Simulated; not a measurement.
The krypton ion Kr2+, configuration [Ar] 3d10 4s2 4p4 (the NIST ground configuration).

Calculated with a radial shooting solver on a logarithmic mesh with Libxc functionals: scalar-relativistic Kohn-Sham, BLYP, spin-unpolarised, spherical densities, point nucleus.

Energy parts (eV):
| part | energy |
|---|---|
| total | -75900.043 |
| kinetic | 77642.221 |
| electron-nucleus | -182217.681 |
| Hartree | 31291.821 |
| exchange-correlation | -2616.404 |

Orbitals (lengths in bohr, moments of r in powers of bohr; r(90%) holds 90 % of the orbital's charge):
[
 {"orbital": "1s", "occ.": "2", "eigenvalue (eV)": "-14187.78", "r(90%)": "0.0742", "<r^2>": "0.002318"},
 {"orbital": "2s", "occ.": "2", "eigenvalue (eV)": "-1890.445", "r(90%)": "0.284", "<r^2>": "0.03971"},
 {"orbital": "2p", "occ.": "6", "eigenvalue (eV)": "-1674.743", "r(90%)": "0.261", "<r^2>": "0.03136"},
 {"orbital": "3s", "occ.": "2", "eigenvalue (eV)": "-289.0588", "r(90%)": "0.789", "<r^2>": "0.3234"},
 {"orbital": "3p", "occ.": "6", "eigenvalue (eV)": "-220.3937", "r(90%)": "0.824", "<r^2>": "0.3418"},
 {"orbital": "3d", "occ.": "10", "eigenvalue (eV)": "-106.6876", "r(90%)": "0.909", "<r^2>": "0.3791"},
 {"orbital": "4s", "occ.": "2", "eigenvalue (eV)": "-45.9474", "r(90%)": "2.20", "<r^2>": "2.555"},
 {"orbital": "4p", "occ.": "4", "eigenvalue (eV)": "-30.8214", "r(90%)": "2.61", "<r^2>": "3.481"}
]

The highest occupied level is 4p at -30.821 eV. Summed over all electrons, <r^2> = 25.80 bohr^2, which gives a Langevin (diamagnetic) susceptibility term of -20.4 x 10^-6 cm^3/mol.

Run time: the calculation behind this took 0.09 s on one thread (processor not recorded).
